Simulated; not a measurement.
The gradient vanishes at this geometry of C2H6OSi2 (drawn as C1=C[SiH2][SiH2]O1) (point group Cs).

```xyz
11

C     -1.5156     0.0899    -0.1388
C     -0.8325    -1.0425    -0.3588
Si     1.0074    -0.9378    -0.1350
Si     0.7162     1.3138     0.4165
O     -0.9674     1.2706     0.2253
H     -2.5965     0.1633    -0.2354
H     -1.3968    -1.9217    -0.6465
H      1.7902    -1.2065    -1.3715
H      1.5422    -1.8067     0.9481
H      1.0020     1.7381     1.8105
H      1.2507     2.3398    -0.5145
```
Charge 0, spin multiplicity 1.

### Question
Is this stationary point a minimum or a saddle point for PBE0/def2-TZVP, restricted? Give the evidence from the Hessian.

### Answer
Minimum. Modes (cm⁻¹): 111, 340, 348, 365, 443, 585, 640, 669, 684, 698, 723, 749 (the lowest ones).
